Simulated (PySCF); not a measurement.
Ga(Cl)3(NH3) cation (Cl3GaH3N), SMILES N.[Cl][Ga]([Cl])[Cl] (of its parts, which are bonded in the computed structure), charge +1, multiplicity 2. Atoms are numbered in the order given.

```xyz
8

Ga     0.2630    -0.1065     0.0000
Cl     2.1678     0.7587     0.0000
Cl    -1.4405     0.3738     1.3715
Cl    -1.4405     0.3738    -1.3715
N      0.3899    -2.1162     0.0000
H     -0.0622    -2.5312    -0.8231
H     -0.0622    -2.5312     0.8231
H      1.3679    -2.4289     0.0000
```
Charge +1, spin multiplicity 2.

Geometry: PBE0-D3(BJ)/def2-SVP. The spin state was assumed, not searched. The isomer is the one that the SMILES or the coordinates give; other isomers of the formula were not compared.

Level of theory: M06-2X/def2-TZVP (PySCF).

ESP charges are fitted to the potential on shells at 1.4 to 2.0 van der Waals radii. Atomic charges (e):

```
atom  meta-Löwdin  ESP fit  Löwdin  Mulliken spin
----  -----------  -------  ------  -------------
Ga1          0.80     0.44   -0.69          -0.03
Cl2         -0.20    -0.07    0.32           0.00
Cl3         -0.01     0.08    0.41           0.52
Cl4         -0.01     0.08    0.41           0.52
N5          -0.48    -0.61   -0.07           0.00
H6           0.30     0.35    0.21           0.00
H7           0.30     0.35    0.21           0.00
H8           0.30     0.37    0.21           0.00
```
